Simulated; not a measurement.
Species: the rhodium ion Rh2+. Configuration: [Kr] 4d7 (the NIST ground configuration). Calculated with a radial shooting solver on a logarithmic mesh with Libxc functionals: scalar-relativistic Kohn-Sham, r2SCAN, spin-polarised, spherical densities, finite nucleus; open shells are filled with parallel spins first (spin-orbit coupling, left out, can overturn this in heavy ions); meta-GGA in the generalised Kohn-Sham scheme; Fermi nuclear charge, rms radius 4.4945 fm.

X-ray form factor f0, the Fourier transform of the density (f0(0) = 43):

sin(theta)/lambda (1/angstrom)  f0 (electrons)
0.05                                    42.448
0.1                                     40.903
0.15                                    38.650
0.2                                     36.029
0.25                                    33.337
0.3                                     30.778
0.4                                     26.435
0.5                                     23.194
0.6                                     20.798
0.8                                     17.310
1                                       14.431
1.25                                    11.288
1.5                                      8.882
2                                        6.257

Run time: the run behind this took 0.23 s (wall time) on one thread (processor not recorded).
